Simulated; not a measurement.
`[SiH3]C[AsH2]` + `[SiH3]CBS` → `[SiH3]CB[AsH2]` + `[SiH3]CS`  (redistribution)

Calculated with an electronic-structure code (gas phase, PBE0-D4/def2-TZVP geometries, no zero-point term in ΔE). CBS: MP2 limit from def2 TZ/QZ plus the TZ coupled-cluster correction, frozen cores. DFT in def2-TZVPP. B3LYP here is the variant with VWN-RPA as its local correlation; programs differ in this. HSE06 is defined as in plane-wave codes. For As outer-core shells are correlated without core-valence functions, which leaves a few kJ/mol of doubt a bond. Scalar relativity is left out up to krypton. Each species was taken in one conformer, which may not be the lowest.

`[SiH3]C[AsH2]`:

Cartesian coordinates in Å:
```
Si -1.170 -0.400 0.092
C 0.668 -0.530 0.396
As 1.726 0.964 -0.360
H -1.909 -1.550 0.686
H -1.435 -0.375 -1.371
H -1.690 0.856 0.696
H 0.887 -0.558 1.467
H 1.072 -1.450 -0.034
H 0.813 2.075 0.150
H 1.038 0.968 -1.722
```

`[SiH3]CBS`:

Z-matrix (Å, degrees):
```
Si
C 1 1.887
H 1 1.486 2 109.9
H 1 1.487 2 109.9 3 119.7
H 1 1.486 2 110.8 3 -120.2
B 2 1.547 1 109.1 3 66.7
H 2 1.094 1 106.4 3 -56.8
H 2 1.095 1 105.9 3 -172.8
S 6 1.782 2 125.0 1 -91.1
H 6 1.196 2 121.7 1 85.2
H 9 1.346 6 99.1 2 -2.9
```

`[SiH3]CB[AsH2]`:

```xyz
12

Si   -1.156    0.807    1.159
C    -0.468    0.577   -0.591
B     0.154   -0.827   -0.667
As    2.026   -1.236   -0.054
H    -0.046    0.810    2.147
H    -1.875    2.106    1.235
H    -2.102   -0.286    1.503
H     0.230    1.406   -0.737
H    -1.334    0.701   -1.250
H    -0.534   -1.776   -0.914
H     2.739   -0.055   -0.684
H     2.366   -2.227   -1.148
```

`[SiH3]CS`:

Z-matrix (Å, degrees):
```
Si
C 1 1.878
H 1 1.489 2 110.7
H 1 1.484 2 109.8 3 121.0
H 1 1.488 2 108.8 3 -119.4
S 2 1.813 1 111.4 3 177.0
H 2 1.092 1 112.3 3 52.0
H 2 1.093 1 109.3 3 -67.0
H 6 1.343 2 97.3 1 -50.2
```

| level | ΔE (kcal/mol) | difference from CCSD(T)/CBS |
| --- | --- | --- |
| PBE-D4 | 23.9 | 0.1 |
| B3LYP-D4 | 24.2 | 0.4 |
| HSE06-D4 | 23.8 | 0.0 |
| ωB97X-V | 23.8 | 0.0 |
| ωB97M-V | 24.4 | 0.6 |
| B2PLYP | 24.6 | 0.8 |
| revPBE | 23.6 | -0.2 |
| CAM-B3LYP | 24.2 | 0.4 |
| CCSD/def2-SVP | 26.4 | 2.6 |
| MP2/def2-QZVPP | 24.7 | 0.9 |
| CCSD(T)/CBS | 23.8 | 0 |

Largest T1 diagnostic among the species: 0.013.

At CCSD(T), def2-SVP lies +2.9 kcal/mol from the extrapolated value and def2-TZVPP +1.0 kcal/mol. Leaving LDA and LC-ωPBE aside and taking each functional with its dispersion term where it has one, the values, not all of them listed here, spread over 1.6 kcal/mol, from ωB97X-V to B97M-V.

CCSD(T)/CBS has its own doubt, a few kJ/mol and more with outer-core shells, so smaller differences from it don't rank the levels.

Wall times of runs on species here (9 to 12 atoms): PBE-D4/def2-TZVPP single point (4 runs), 2 to 4.2 s each; PBE0-D4/def2-TZVPP single point (4 runs), 2.2 to 5.5 s each; B3LYP-D4/def2-TZVPP single point (4 runs), 3.4 to 8 s each; wB97M-V/def2-TZVPP single point (4 runs), 8 to 20 s each; MP2/def2-QZVPP single point (4 runs), 19 to 45 s each; PBE0-D4/def2-TZVP vibrational analysis (4 runs), 99 s to 3.5 min each. They ran on 2 to 4 threads of Arm Neoverse V1 or Intel Xeon 6975P-C. The hosts were shared, so the times are rough. The program was a development build.
